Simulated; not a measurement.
All-electron atom: La IV in [Xe]. Method: scalar-relativistic Kohn-Sham, r2SCAN, spin-polarised, spherical densities, finite nucleus; meta-GGA in the generalised Kohn-Sham scheme; Fermi nuclear charge, rms radius 4.855 fm; computed with a radial shooting solver on a logarithmic mesh with Libxc functionals.

Local quantities along the radius. ELF = 1/(1 + alpha^2) is the electron localisation function; alpha = (tau - tau_W)/tau_unif compares the Pauli kinetic energy density with that of the uniform gas (summed over spins); s = |grad rho|/(2 (3 pi^2)^(1/3) rho^(4/3)) is the reduced gradient; -r V(r) is the screened charge that the Kohn-Sham potential of spin up presents (atomic units). tau is taken from the large components.

| r (bohr) | ELF | alpha | s | -r V(r) |
|---|---|---|---|---|
| 0.002334 | 0.999 | 0.02690 | 0.5821 | 56.35 |
| 0.003064 | 0.999 | 0.02991 | 0.5500 | 56.13 |
| 0.004054 | 0.999 | 0.03498 | 0.5322 | 55.83 |
| 0.005363 | 0.998 | 0.04342 | 0.5291 | 55.44 |
| 0.007097 | 0.997 | 0.05808 | 0.5408 | 54.93 |
| 0.009315 | 0.993 | 0.08427 | 0.5675 | 54.29 |
| 0.01232 | 0.981 | 0.1384 | 0.6121 | 53.45 |
| 0.01631 | 0.937 | 0.2585 | 0.6714 | 52.41 |
| 0.02158 | 0.776 | 0.5377 | 0.7221 | 51.08 |
| 0.02855 | 0.463 | 1.078 | 0.6844 | 49.30 |
| 0.03747 | 0.321 | 1.453 | 0.4841 | 47.41 |
| 0.04958 | 0.469 | 1.064 | 0.2957 | 45.05 |
| 0.0656 | 0.705 | 0.6470 | 0.3128 | 42.33 |
| 0.0868 | 0.726 | 0.6141 | 0.4380 | 39.09 |
| 0.1139 | 0.476 | 1.049 | 0.5055 | 35.47 |
| 0.1507 | 0.341 | 1.390 | 0.3038 | 31.43 |
| 0.1995 | 0.630 | 0.7664 | 0.2333 | 27.56 |
| 0.2639 | 0.757 | 0.5671 | 0.4448 | 23.40 |
| 0.3464 | 0.417 | 1.183 | 0.6901 | 19.31 |
| 0.4583 | 0.246 | 1.751 | 0.2693 | 15.47 |
| 0.6064 | 0.734 | 0.6022 | 0.2674 | 12.52 |
| 0.8024 | 0.676 | 0.6919 | 0.5833 | 9.507 |
| 1.053 | 0.292 | 1.557 | 0.7164 | 7.122 |
| 1.394 | 0.492 | 1.016 | 0.4748 | 5.725 |
| 1.844 | 0.825 | 0.4610 | 0.7538 | 4.720 |
| 2.44 | 0.725 | 0.6161 | 1.567 | 4.103 |
| 3.202 | 0.247 | 1.747 | 3.793 | 3.096 |
| 4.237 | 0.010 | 10.19 | 12.44 | 3.128 |
| 5.606 | 0.000 | 132.6 | 60.32 | 3.036 |

On this mesh the ELF has minima near r = 0.037, 0.15, 0.40, 1.2 bohr, which separate the shells, and maxima near 0.075 (0.75), 0.26 (0.76), 0.69 (0.77), 1.8 (0.82).

The calculation behind this took 0.16 s (wall time) on one thread of Arm Neoverse V2. The host was shared, so the time is rough.
